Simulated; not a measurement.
Pu, configuration [Rn] 5f6 7s2 (the NIST ground configuration).

Calculated with a radial shooting solver on a logarithmic mesh with Libxc functionals: scalar-relativistic Kohn-Sham, BLYP, spin-unpolarised, spherical densities, finite nucleus; Fermi nuclear charge, rms radius 5.8948 fm.

Energy parts (hartree):
part                       energy
total                 -29550.4390
kinetic                35020.2660
electron-nucleus      -75051.3154
Hartree                10972.4280
exchange-correlation    -491.8177

Orbitals (lengths in bohr, moments of r in powers of bohr):
| orbital | occ. | eigenvalue (hartree) | <r> | <r^2> | <r^4> |
|---|---|---|---|---|---|
| 1s | 2 | -4490.190 | 0.01322 | 0.0002464 | 1.747e-07 |
| 2s | 2 | -846.5683 | 0.05549 | 0.003669 | 0.00002366 |
| 2p | 6 | -698.5174 | 0.05199 | 0.003316 | 0.00002199 |
| 3s | 2 | -215.1920 | 0.1432 | 0.02350 | 0.0008333 |
| 3p | 6 | -174.2865 | 0.1479 | 0.02539 | 0.001009 |
| 3d | 10 | -139.8274 | 0.1347 | 0.02118 | 0.0007810 |
| 4s | 2 | -55.46059 | 0.3094 | 0.1080 | 0.01665 |
| 4p | 6 | -42.10242 | 0.3341 | 0.1267 | 0.02335 |
| 4d | 10 | -29.01963 | 0.3462 | 0.1378 | 0.02914 |
| 4f | 14 | -15.29966 | 0.3404 | 0.1354 | 0.03241 |
| 5s | 2 | -12.36779 | 0.6394 | 0.4568 | 0.2920 |
| 5p | 6 | -8.18805 | 0.7208 | 0.5830 | 0.4848 |
| 5d | 10 | -3.88626 | 0.8433 | 0.8077 | 0.9869 |
| 5f | 6 | -0.06494 | 1.447 | 2.758 | 24.76 |
| 6s | 2 | -1.78976 | 1.417 | 2.245 | 7.292 |
| 6p | 6 | -0.81520 | 1.780 | 3.579 | 19.63 |
| 7s | 2 | -0.13761 | 4.126 | 19.37 | 600.2 |

The highest occupied level is 5f at -1.767 eV. Summed over all electrons, <r^2> = 98.44 bohr^2, which gives a Langevin (diamagnetic) susceptibility term of -78 x 10^-6 cm^3/mol. For comparison, the ionisation energy in NIST's Atomic Spectra Database is 6.026 eV (measured). In exact Kohn-Sham theory the highest level is minus the ionisation energy, but local and semilocal functionals leave it too shallow, through self-interaction and a potential that decays too fast; potentials with the right tail come closer. The electron density at the nucleus is 8.029e+06 e/bohr^3 (large components only). The density falls to 0.001 e/bohr^3 at r = 5.23 bohr.

Beside tabulated values, note that spin-unpolarised runs miss the spin-polarisation part of the exchange energy of open shells, and scalar-relativistic runs lack spin-orbit coupling.

The run behind this took 0.14 s of wall time on one thread (processor not recorded).
